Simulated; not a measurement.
Reactions of CH7NSeSi, SMILES `N[SiH2]C[SeH]`.

Computed with an electronic-structure code on PBE0-D4/def2-TZVP structures; ΔE is electronic, products minus reactants. CCSD(T)/CBS is the MP2 limit (def2-TZVPP, def2-QZVPP) plus CCSD(T) − MP2 in def2-TZVPP, frozen cores. This one scheme is used for every species. Functionals use def2-TZVPP. B3LYP here is the variant with VWN-RPA as its local correlation; programs differ in this. Triplets are unrestricted, without spin–orbit coupling. def2 core potentials past Kr. For Ge, Se, Sn outer-core shells are correlated without core-valence functions, which leaves a few kJ/mol of doubt a bond. Scalar relativity is left out up to krypton. Each species was taken in one conformer, which may not be the lowest. Close contacts that the SMILES don't draw, and that count in the energies: Se···Al 2.72 Å in `[OH][AlH][CH2][SeH]`.

```json
{"reaction": "`N[SiH2]C[SeH]` → `[CH2]` (triplet) + `N[SiH2][SeH]`", "B3LYP-D4 (kcal/mol)": "85.6", "ωB97X-V (kcal/mol)": "89.8", "r2SCAN-D4 (kcal/mol)": "81.1", "PBE0-D4 (kcal/mol)": "86.0"}
{"reaction": "`N[SiH2]C[SeH]` + `OCBCl` → `N[SiH2]CBCl` + `OC[SeH]`", "B3LYP-D4 (kcal/mol)": "-6.2", "ωB97X-V (kcal/mol)": "-5.7", "r2SCAN-D4 (kcal/mol)": "-7.0", "PBE0-D4 (kcal/mol)": "-6.2"}
{"reaction": "`N[SiH2]C[SeH]` + `CCO` → `CCO[SiH2]N` + `C[SeH]`", "B3LYP-D4 (kcal/mol)": "-25.8", "ωB97X-V (kcal/mol)": "-25.3", "r2SCAN-D4 (kcal/mol)": "-25.0", "PBE0-D4 (kcal/mol)": "-23.2"}
{"reaction": "`N[SiH2]C[SeH]` + `[OH][SnH3]` → `[OH][SnH2][SeH]` + `C[SiH2]N`", "B3LYP-D4 (kcal/mol)": "-31.3", "ωB97X-V (kcal/mol)": "-30.5", "r2SCAN-D4 (kcal/mol)": "-32.2", "PBE0-D4 (kcal/mol)": "-31.4"}
{"reaction": "`N[SiH2]C[SeH]` + CH₄ → `CC[SiH2]N` + H₂Se", "B3LYP-D4 (kcal/mol)": "4.6", "ωB97X-V (kcal/mol)": "3.4", "r2SCAN-D4 (kcal/mol)": "4.4", "PBE0-D4 (kcal/mol)": "4.0"}
{"reaction": "`N[SiH2]C[SeH]` + H₂S → `S[SiH2]C[SeH]` + NH₃", "B3LYP-D4 (kcal/mol)": "-0.6", "ωB97X-V (kcal/mol)": "-0.7", "r2SCAN-D4 (kcal/mol)": "-1.5", "PBE0-D4 (kcal/mol)": "-2.3"}
{"reaction": "`N[SiH2]C[SeH]` + `[CH3][AlH][OH]` → `[OH][AlH][CH2][SeH]` + `C[SiH2]N`", "B3LYP-D4 (kcal/mol)": "-0.7", "ωB97X-V (kcal/mol)": "-0.9", "r2SCAN-D4 (kcal/mol)": "-2.4", "PBE0-D4 (kcal/mol)": "-1.8"}
{"reaction": "`N[SiH2]C[SeH]` + `[OH][GeH3]` → `N[SiH2][O][GeH3]` + `C[SeH]`", "B3LYP-D4 (kcal/mol)": "-28.3", "ωB97X-V (kcal/mol)": "-28.0", "r2SCAN-D4 (kcal/mol)": "-27.7", "PBE0-D4 (kcal/mol)": "-25.9"}
{"reaction": "`N[SiH2]C[SeH]` + `F[SiH2]F` → `F[SiH](F)[SeH]` + `C[SiH2]N`", "B3LYP-D4 (kcal/mol)": "-24.8", "ωB97X-V (kcal/mol)": "-25.0", "r2SCAN-D4 (kcal/mol)": "-26.7", "PBE0-D4 (kcal/mol)": "-26.0"}
```

Give the CCSD(T)/CBS values in the same order. (An estimate is asked.)

The program gave: 87.4, -5.7, -24.7, -32.0, 4.5, -1.2, -1.4, -27.6, -24.7 kcal/mol.

Largest T1 diagnostic: 0.014, for `[OH][SnH3]`.

Wall times of runs on species here (3 to 14 atoms): PBE0-D4/def2-TZVPP single point (24 runs), 0.25 to 4 s each; r2SCAN-D4/def2-TZVPP single point (24 runs), 0.45 to 7 s each; wB97X-V/def2-TZVPP single point (24 runs), 0.45 to 11 s each; MP2/def2-QZVPP single point (16 runs), 9.5 to 46 s each; PBE0-D4/def2-TZVP relaxation (24 runs), 0.6 s to 2.1 min each; PBE0-D4/def2-TZVP vibrational analysis (19 runs), 1.7 s to 2.2 min each. They ran on 2 to 4 threads of various AMD EPYC, Arm Neoverse and Intel Xeon processors (where recorded). Some hosts were shared, so the times are rough. The program was a development build.
